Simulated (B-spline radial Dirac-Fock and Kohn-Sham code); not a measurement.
## X-ray scattering factor of Cf⁸³⁺

System: Cf⁸³⁺, [Ne] 3s2 3p3.

The computed values come from a radial finite-basis atomic code: relativistic Hartree-Fock (Dirac-Fock) wave functions, averaged over the configuration. f₀ is the Fourier transform of the spherical electron density, S the Waller-Hartree incoherent function, and s = sin θ/λ. The electron scattering factor follows from the Mott-Bethe formula f_e = 0.023934 Å⁻¹·(Z − f₀)/s².

| s (Å⁻¹) | f₀ | S | f_e (Å) |
| --- | --- | --- | --- |
| 0 | 15.000 | 0.000 | – |
| 0.05 | 14.998 | 0.003 | 794.629 |
| 0.1 | 14.991 | 0.011 | 198.673 |
| 0.15 | 14.981 | 0.024 | 88.310 |
| 0.2 | 14.966 | 0.043 | 49.684 |
| 0.25 | 14.946 | 0.068 | 31.805 |
| 0.3 | 14.923 | 0.097 | 22.093 |
| 0.35 | 14.895 | 0.132 | 16.237 |
| 0.4 | 14.863 | 0.172 | 12.436 |
| 0.45 | 14.827 | 0.217 | 9.830 |
| 0.5 | 14.788 | 0.267 | 7.966 |
| 0.6 | 14.696 | 0.380 | 5.538 |
| 0.7 | 14.589 | 0.512 | 4.074 |
| 0.8 | 14.467 | 0.660 | 3.124 |
| 0.9 | 14.331 | 0.824 | 2.472 |
| 1 | 14.183 | 1.001 | 2.006 |
| 1.1 | 14.022 | 1.191 | 1.661 |
| 1.2 | 13.849 | 1.391 | 1.399 |
| 1.4 | 13.474 | 1.817 | 1.032 |
| 1.6 | 13.065 | 2.267 | 0.794 |
| 1.8 | 12.632 | 2.728 | 0.631 |
| 2 | 12.181 | 3.191 | 0.514 |
| 2.5 | 11.028 | 4.303 | 0.333 |
| 3 | 9.919 | 5.294 | 0.234 |
| 3.5 | 8.920 | 6.143 | 0.174 |
| 4 | 8.062 | 6.863 | 0.135 |
| 5 | 6.753 | 8.032 | 0.087 |
| 6 | 5.826 | 8.984 | 0.061 |

f₀ starts at the number of electrons, 15, and has fallen to half at s ≈ 4.43 Å⁻¹. The sum of ⟨r²⟩ over the electrons is 0.1168 bohr². For an ion f_e diverges as s goes to zero, because of the net charge.
